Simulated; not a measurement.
`C[N](C)[GaH2]`, charge 0, multiplicity 1.

Give a relaxed structure at PBE0-D4/def2-TZVP. (Estimate.)

The calculation gave: 
Cartesian coordinates in Å:
```
C -0.4806 0.4066 1.2516
N -0.0170 0.0366 -0.0604
C 0.8195 -1.1352 -0.0481
Ga -0.4433 0.9532 -1.5743
H -1.1103 1.2971 1.2029
H -1.0699 -0.3990 1.7139
H 0.3576 0.6222 1.9303
H 0.2867 -2.0077 0.3578
H 1.7142 -0.9864 0.5742
H 1.1512 -1.3849 -1.0579
H -1.3640 2.2001 -1.3852
H 0.1559 0.3974 -2.9047
```
Point group C2v.
This is one stationary point; other conformers may exist.

Wall time of a run on this molecule: PBE0-D4/def2-TZVP vibrational analysis, 2.8 min. It ran on 4 threads of Arm Neoverse V1. Shared host; development build.
